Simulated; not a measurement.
Values are calculated unless marked as measured or tabulated.
Exchange energies: the exact (Fock) value of the Kohn-Sham orbitals and density-functional approximations, as 100 (|E| - |E exact|)/|E exact|, negative where the magnitude is too small. Species: Sb50+ 1s1; Ge3+ [Ar] 3d10 4s1. Level of theory: non-relativistic Kohn-Sham, r2SCAN, spin-polarised, spherical densities, point nucleus; meta-GGA in the generalised Kohn-Sham scheme (a radial shooting solver on a logarithmic mesh with Libxc functionals). Every spin shell is full or empty, so the densities are truly spherical. Functionals are evaluated on that one density, not self-consistently.

functional          Sb50+      Ge3+
exact (hartree)  -15.9356  -76.6647
LDA                -14.23     -5.74
B88                 -0.87     +0.18
RPBE                -0.42     -0.01
PW91                -1.80     +0.13
PW86                -0.36     +0.22
OPTX                -0.61     +0.91
WC                  -4.04     -0.92
SOGGA               -6.56     -2.55
G96                 -0.41     +0.43
EV93                +3.69     +0.28
TPSS                0.00     +0.07
revTPSS             0.00     -0.66
SCAN                0.00     +0.31
MS2                 0.00     -0.29

Timing: of two timed runs behind this, the shorter took 0.07 s of wall time and the longer 0.24 s, on one thread (processor not recorded).
